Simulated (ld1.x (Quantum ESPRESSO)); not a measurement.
**Pseudopotential generation for K: RRKJ, PBEsol, scalar-relativistic.**

| Quantity | Value |
| --- | --- |
| Element | potassium |
| Generator | ld1.x (Quantum ESPRESSO) 7.5 |
| Type | norm-conserving RRKJ (Kleinman–Bylander form) |
| Functional | PBEsol |
| Relativity | scalar-relativistic |
| Frozen core | [Ar] |
| Valence charge | 1 |
| Reference configuration | 3d0 4s0.5 4p0 (charge +0.5) |
| Partial waves | 4s (bound): rc 4.00 bohr; 4p (bound, empty): rc 3.70 bohr; 3d (bound, empty): rc 4.20 bohr |
| Local potential | all-electron potential smoothed inside 3.25 bohr (lloc = -2) |
| Core correction | none |

All-electron outer shells of the reference configuration (PBEsol, scalar-relativistic, ld1.x):

```
shell  level (eV)  outermost node (bohr)  outermost maximum (bohr)
   3p      -21.59                   0.45                      1.15
   4s       -4.20                   1.58                      3.88
   4p       -2.34                   1.85                      5.17
   3d       -1.48                      –                      2.38
```

(1) Is a potential produced?

Answers

(1) No. ld1.x (Quantum ESPRESSO) 7.5 stopped with "compute_chi: n is too large": the Bessel-function wave could not be built (negative determinant in compute_phi), and the routine for χ then failed on it.

Timing: the calculation behind this lasted 0.09 s of wall time on one thread (processor not recorded).
